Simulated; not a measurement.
All-electron atom: Np IV in [Rn] 5f4 (the NIST ground configuration).

Method: scalar-relativistic Kohn-Sham, r2SCAN, spin-unpolarised, spherical densities, finite nucleus; meta-GGA in the generalised Kohn-Sham scheme; Fermi nuclear charge, rms radius 5.7436 fm; computed with a radial shooting solver on a logarithmic mesh with Libxc functionals.

Energy parts (eV):
| part | energy |
|---|---|
| total | -782336.18 |
| kinetic | 923050.17 |
| electron-nucleus | -1980863.49 |
| Hartree | 288558.43 |
| exchange-correlation | -13081.29 |

Orbitals (lengths in bohr, moments of r in powers of bohr; <r^-3> diverges for s and p1/2; r(90%) holds 90 % of the orbital's charge):
| orbital | occ. | eigenvalue (eV) | r(90%) | <r^-3> | <1/r> | <r^2> |
|---|---|---|---|---|---|---|
| 1s | 2 | -119181.4 | 0.0249 | - | 125.0 | 0.0002541 |
| 2s | 2 | -22434.19 | 0.0882 | - | 29.49 | 0.003788 |
| 2p | 6 | -18580.97 | 0.0862 | 49760 | 24.49 | 0.003406 |
| 3s | 2 | -5717.939 | 0.214 | - | 10.87 | 0.02423 |
| 3p | 6 | -4647.238 | 0.224 | 12150 | 9.467 | 0.02609 |
| 3d | 10 | -3728.883 | 0.211 | 1333 | 8.762 | 0.02178 |
| 4s | 2 | -1493.359 | 0.450 | - | 4.742 | 0.1116 |
| 4p | 6 | -1142.484 | 0.489 | 3211 | 4.168 | 0.1304 |
| 4d | 10 | -792.0099 | 0.520 | 322.2 | 3.762 | 0.1424 |
| 4f | 14 | -423.1025 | 0.537 | 72.16 | 3.417 | 0.1412 |
| 5s | 2 | -353.0847 | 0.923 | - | 2.136 | 0.4789 |
| 5p | 6 | -244.3192 | 1.05 | 760.0 | 1.845 | 0.6081 |
| 5d | 10 | -129.5278 | 1.25 | 62.85 | 1.536 | 0.8443 |
| 5f | 4 | -26.6254 | 2.15 | 6.484 | 0.9855 | 2.187 |
| 6s | 2 | -73.9214 | 2.04 | - | 0.9156 | 2.312 |
| 6p | 6 | -47.3115 | 2.49 | 127.0 | 0.7390 | 3.397 |
| 6d | 0 | -21.9247 | 3.64 | 6.721 | 0.5129 | 6.928 |
| 7s | 0 | -20.9982 | 4.60 | - | 0.3930 | 11.80 |

The highest occupied level is 5f at -26.625 eV. The density falls to 0.001 e/bohr^3 at r = 3.55 bohr. For comparison, the ionisation energy in NIST's Atomic Spectra Database is 33.8 eV (semi-empirical). In exact Kohn-Sham theory the highest level is minus the ionisation energy, but local and semilocal functionals leave it too shallow, through self-interaction and a potential that decays too fast; potentials with the right tail come closer. Summed over all electrons, <r^2> = 51.66 bohr^2, which gives a Langevin (diamagnetic) susceptibility term of -40.9 x 10^-6 cm^3/mol. The electron density at the nucleus is 7.463e+06 e/bohr^3 (large components only).

Beside tabulated values, note that spin-unpolarised runs miss the spin-polarisation part of the exchange energy of open shells, and scalar-relativistic runs lack spin-orbit coupling.

The calculation behind this took 0.16 s on one thread (processor not recorded).
